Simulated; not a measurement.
**Abstraction of Cl: GeH(CH3)Cl2 + SiH2(CH3)(SiH2) → GeH(CH3)Cl + CH7ClSi2**

Species: GeH(CH3)Cl2, singlet; SiH2(CH3)(SiH2), doublet; GeH(CH3)Cl, doublet; CH7ClSi2 `C[SiH2][SiH2]Cl`, singlet. A radical takes Cl: the energy is the difference in strength between the Ge–Cl bond broken and the Si–Cl bond made.

Shapes, held fixed at every level: PBE0-D4/def2-TZVP. Flexible molecules stand in one conformer, not always the lowest. Programs: an electronic-structure code. Electronic energies: no zero-point or thermal term.

| level | kind | ΔE (kJ/mol) | less CCSD(T)/def2-TZVPP | core time (sum over the molecules) |
| --- | --- | --- | --- | --- |
| HF/def2-TZVPP | Hartree–Fock | -23.5 | -5.6 | – |
| r2SCAN-D4/def2-TZVPP | meta-GGA | -22.0 | -4.1 | 70 s |
| B3LYP-D4/def2-TZVPP | global hybrid | -29.6 | -11.7 | 60 s |
| PBE0-D4/def2-TZVPP | global hybrid | -23.0 | -5.1 | 47 s |
| wB97X-V/def2-TZVPP | range-separated hybrid | -26.3 | -8.4 | 1.9 min |
| B2PLYP/def2-TZVPP | double hybrid | -27.2 | -9.3 | 68 s |
| MP2/def2-TZVPP | perturbation theory | -18.8 | -0.9 | – |
| CCSD(T)/def2-TZVPP | coupled cluster or CI | -17.9 | 0.0 | 27 min |

The highest level, CCSD(T)/def2-TZVPP, gives ΔE = -17.9 kJ/mol; the levels span -29.6 to -17.9. The column of differences is taken from that level and isn't an error. No measured value is set beside it here. Open shells run unrestricted unless RO is named. Relativity is left out for Ge unless named. Correlated rows may include outer-core shells of Ge, which these sets cover unevenly. Core time is wall time times threads, on shared x86 and Arm servers, and rough.

Time and hardware: 27 timed runs behind this (inputs of 7 to 11 atoms) took 1.1 s to 2.4 min of wall time each (median 5.5 s), on 4 threads of various AMD EPYC and Arm Neoverse processors (where recorded). Of these: PBE0-D4/def2-TZVPP single point (4 runs), 1.1 to 4.2 s each; CCSD(T)/def2-TZVPP single point (4 runs), 30 s to 2.4 min each. Each time covers all that its run computed. Some hosts were shared, so the times are rough. The program was a development build.
